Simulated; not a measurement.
Reactions of C₈H₁₈ (`CCCCC(C)(C)C`).

Program: an electronic-structure code. Geometries: PBE0-D4/def2-TZVP. ΔE: electronic, gas phase. CCSD(T)/CBS is the MP2 limit (def2-TZVPP, def2-QZVPP) plus CCSD(T) − MP2 in def2-TZVPP, frozen cores. This one scheme is used for every species. DFT in def2-TZVPP. Elements past krypton have def2 core potentials. For Ge, Hf, Sb, Se outer-core shells are correlated without core-valence functions, which leaves a few kJ/mol of doubt a bond. Scalar relativity is left out up to krypton. One conformer a species, not always the lowest.

```
                                                                                            reaction  PBE0-D4 (kJ/mol)  PBE-D4 (kJ/mol)  B2PLYP (kJ/mol)  ωB97M-V (kJ/mol)  CCSD(T)/CBS(def2) (kJ/mol)
                                           `CCCCC(C)(C)C` + `[SbH3]` → `CC[CH2][SbH2]` + `CC(C)(C)C`               -15              -18              -21               -13                         -21
                       `CCCCC(C)(C)C` + `O[Si]([SiH3])(Cl)Cl` → `CO[Si]([SiH3])(Cl)Cl` + `CCCCC(C)C`                53               51               48                55                          58
                                                         `CCCCC(C)(C)C` + H₂S → `CC(C)(C)S` + `CCCC`                 1               -2               -3                 4                           5
                                                 `CCCCC(C)(C)C` + `CC#CC` → `CC#CCCCC` + `CC(C)(C)C`                -4               -4               -7                -4                          -4
                                      `CCCCC(C)(C)C` + `[SiH3][SeH]` → `CC[Se][SiH3]` + `CCC(C)(C)C`                 4                0                2                 6                           4
                                                           `CCCCC(C)(C)C` + H₂ → `CCC(C)(C)C` + `CC`               -62              -59              -69               -60                         -57
                                                       `CCCCC(C)(C)C` + CH₃NH₂ → `CCCCNC` + `CC(C)C`                20               18               18                24                          28
                                                         `CCCCC(C)(C)C` + H₂O → `CC(C)(C)CO` + `CCC`                37               34               31                36                          46
`CCCCC(C)(C)C` + `C[N](C)[Hf]([OH])([Cl])[N](C)C` → `CC[O][Hf]([Cl])([N](C)C)[N](C)C` + `CCC(C)(C)C`                30               27               27                31                          34
                           `CCCCC(C)(C)C` + `C[O][GeH]([F])[F]` → `CC[O][GeH]([F])[F]` + `CCCCC(C)C`                -4               -4               -6                 0                           1
```

Largest T1 diagnostic: 0.014, for `C[N](C)[Hf]([OH])([Cl])[N](C)C`.

Wall times of runs on species here (2 to 28 atoms): PBE0-D4/def2-TZVPP single point (27 runs), 0.05 to 19 s each on 2 to 11 threads, plus one NVIDIA H100 GPU for 10 of the runs; wB97M-V/def2-TZVPP single point (27 runs), 0.15 to 52 s each on 2 to 11 threads, plus one NVIDIA H100 GPU for 10 of the runs; MP2/def2-QZVPP single point (22 runs), 3.5 to 52 s each on 2 to 11 threads, plus one NVIDIA H100 GPU for 12 of the runs; PBE0-D4/def2-TZVP vibrational analysis (16 runs), 0.15 s to 5.1 min each on 2 to 4 threads, plus one NVIDIA H100 GPU for one of the runs. They ran on various AMD EPYC, Arm Neoverse and Intel Xeon processors (where recorded). Some hosts and some GPUs were shared, so the times are rough. The program was a development build.
